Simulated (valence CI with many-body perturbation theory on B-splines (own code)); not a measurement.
## Og2+ in brief

Level of theory: valence CI with perturbative core correlation (CI+MBPT): six valence electrons over a frozen Dirac-Fock core [Rn] 5f14 6d10, radial functions for each j: 9 s, 9 p, 8 d, 6 f, 3 g, 1 h, with the one-electron correlation potential Σ1 (screened to all orders), the two-electron term Σ2, the three-electron term Σ3, Breit, model QED; selected single and double excitations, second order for the rest, scaled by the run's own slope (own B-spline code, finite nucleus).

No measured levels were compared; by estimate levels hold to about 250 cm⁻¹ or 0.2 % of their energy and the worst to 1 %, as in measured heavy ions of charge 2 to 7. Among the levels kept, up to 490 cm⁻¹ of a level comes from second order outside the variational space, and about a tenth of that is noise between levels of different J, which matters for small intervals. The start configuration was taken from a lighter ion of the sequence.

Levels are named by their leading jj configuration (3d3/2^4 stands for four electrons in 3d with j = 3/2), which in mixed levels can hold well under half, so a name can repeat and another be missing.

Rates and lifetimes use the calculated energies. Strong lines usually hold to 10 to 20 %, long lifetimes can be off by a factor of two.

(1) What is the ground level?

(2) Name the longest-lived excited levels whose lifetime is computed, and their main decay.

(3) How well does LS coupling describe the low levels?

(4) What is the ionisation energy?

(5) Among levels below 15.835 eV, which E1 lines absorb most strongly from the ground level?

(6) Where does the other parity begin?

(7) What are the static dipole polarisabilities of the lowest levels?

Answers

(1) (7s^2 7p1/2^2 7p3/2^2) J=2, composition 68 % 7s2.7p4 3P + 29 % 7s2.7p4 1D, g = 1.350.

(2) (7s^2 7p1/2^2 7p3/2^2) J=0 at 1.227 eV lives 2.43 s, mostly by E2 to (7s^2 7p1/2^2 7p3/2^2) J=2; (7s^2 7p1/2^2 7p3/2 7d3/2) J=0 at 11.043 eV lives 31.1 ms, mostly by E2 to (7s^2 7p1/2^2 7p3/2 8s) J=2; (7s^2 7p1/2^2 7p3/2 7d5/2) J=4 at 11.158 eV lives 25.5 ms, mostly by E2 to (7s^2 7p1/2^2 7p3/2 8s) J=2.

(3) Among the lowest 20 levels the leading LS term, summed over configurations, holds 45 % on average. For single configurations the figures are 43 % in LS and 91 % in jj coupling. Terms mix most in the J = 2 level at 11.745 eV, where the leading one holds 28 %.

(4) 24.446 eV.

(5) to (7s^2 7p1/2^2 7p3/2 7d5/2) J=3 at 101.6 nm, f = 1.15; to (7s^2 7p1/2^2 7p3/2 7d5/2) J=2 at 107.5 nm, f = 0.422; to (7s^2 7p1/2^2 7p3/2 8s) J=2 at 147.5 nm, f = 0.227.

(6) At (7s^2 7p1/2^2 7p3/2 8s) J=2, 8.406 eV.

(7) (7s^2 7p1/2^2 7p3/2^2) J=2 20.7 (tensor 0.34); (7s^2 7p1/2^2 7p3/2^2) J=0 20.7 bohr³, of which the core gives 2.71.

The calculation behind this took 21 min on one thread of Intel Xeon at 2.3 GHz. The host was shared with other jobs, which can slow a run.
